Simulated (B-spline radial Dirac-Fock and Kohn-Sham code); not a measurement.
These are calculated numbers from a B-spline atomic structure program; the model is Dirac-Fock orbitals of the configuration average with a finite nucleus.

**Question.** This computed X-ray form factor belongs to an atom or ion in its tabulated ground configuration. Which?

```
sin θ/λ (Å⁻¹)      f₀
         0.15  51.550
         0.35  49.619
          0.7  43.395
          1.2  32.156
          1.6  24.559
          1.8  21.682
            3  13.464
          3.5  11.645
            6   5.661
```

**Answer.** Cf⁴⁶⁺, with 52 electrons in [Kr] 4d10 4f6. f₀ tends to the number of electrons as s goes to zero, which the first rows give only roughly, and the rate of fall reflects the nuclear charge, 98.
